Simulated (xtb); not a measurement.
Someone meant to run GFN2-xTB (xtb) on H₁₈CrN₆ (SMILES [NH3]->[Cr+3](<-[NH3])(<-[NH3])(<-[NH3])(<-[NH3])<-[NH3]), charge +3, quartet, at a GFN2-xTB geometry (such geometries of metal compounds can be far from the true shape), atoms displaced at random by about 0.06 Å a coordinate.

Here is a job for xtb.
```
$ xtb mol.xyz --gfn 2 --chrg 3 --uhf 3 --opt --iterations 3 --json

# file mol.xyz
25

Cr    -0.07672812     0.00706889    -0.04518760
N      0.99189560    -1.37269449     1.31013673
H      0.71195167    -1.27451179     2.43189044
H      2.04011358    -1.22299081     1.44323462
H      0.94529328    -2.34924332     1.15575794
N     -1.15070327    -1.56810277    -0.77544422
H     -1.62912373    -2.21389435    -0.21984308
H     -0.66513780    -2.11457238    -1.54873708
H     -2.01436769    -1.37705207    -1.43440690
N     -1.65148820     0.39158347     1.52832529
H     -1.79498040    -0.29957907     2.23915222
H     -2.51524198     0.36319584     0.93718329
H     -1.52544366     1.32106350     1.90288852
N      1.57776914    -0.32676159    -1.47153843
H      1.15226624    -0.45741031    -2.37390356
H      2.07752971    -1.25897408    -1.40080455
H      2.24929696     0.32700205    -1.70108758
N      1.17025250     1.63389462     0.93149546
H      1.17351235     1.53936302     1.94343468
H      0.81327561     2.66972949     0.69509526
H      2.15668124     1.62972969     0.63395404
N     -0.93092002     1.38290761    -1.43971549
H     -1.36640384     0.99149836    -2.25172949
H     -0.29109788     2.03668927    -1.83560168
H     -1.59129688     2.13167668    -0.91057566
```

What the program printed (banner, timings and long lists left out):

```
          :  Broyden damping             0.4000000          :
          :  net charge                          3          :
          :  unpaired electrons                  3          :
          ...................................................

 iter      E             dE          RMSdq      gap      omega  full diag
   1    -19.0697388 -0.190697E+02  0.143E+01    2.45       0.0  T
   2    -18.9233216  0.146417E+00  0.137E+01    1.03       1.0  T
   3    -26.6629036 -0.773958E+01  0.467E+00    1.52       1.0  T

   *** convergence criteria cannot be satisfied within 3 iterations ***

         #    Occupation            Energy/Eh            Energy/eV
      -------------------------------------------------------------
         1        2.0000           -1.1032665             -30.0214
       ...           ...                  ...                  ...
        21        2.0000           -0.9320846             -25.3633
ERROR STOP

Error termination. Backtrace:
        22        2.0000           -0.9153787             -24.9087
        23        2.0000           -0.9067682             -24.6744
        24        2.0000           -0.8926088             -24.2891
        25        1.0000           -0.5951339             -16.1944
        26        1.0000           -0.5939455             -16.1621
        27        1.0000           -0.5927937             -16.1307 (HOMO)
        28                         -0.5370393             -14.6136 (LUMO)
        29                         -0.5095094             -13.8645
        30                         -0.4935507             -13.4302
        31                         -0.4738618             -12.8944
        32                         -0.4648468             -12.6491
       ...                                ...                  ...
        51                          1.0791971              29.3664
      -------------------------------------------------------------
                  HL-Gap            0.0557543 Eh            1.5172 eV
             Fermi-level           -0.6543194 Eh          -17.8049 eV

########################################################################
[ERROR] Program stopped due to fatal error
-3- Single point calculation terminated
-2- xtb_calculator_singlepoint: Electronic structure method terminated
-1- scf: Self consistent charge iterator did not converge
########################################################################

abnormal termination of xtb
```

Question: Diagnose this run.

Answer: --iterations 3 is too few SCF cycles. The run doesn't converge: `-1- scf: Self consistent charge iterator did not converge`. Mend: leave the default.
```diff
-$ xtb mol.xyz --gfn 2 --chrg 3 --uhf 3 --opt --iterations 3 --json
+$ xtb mol.xyz --gfn 2 --chrg 3 --uhf 3 --opt --json
```
The mended run converges to -27.16817 Eh.
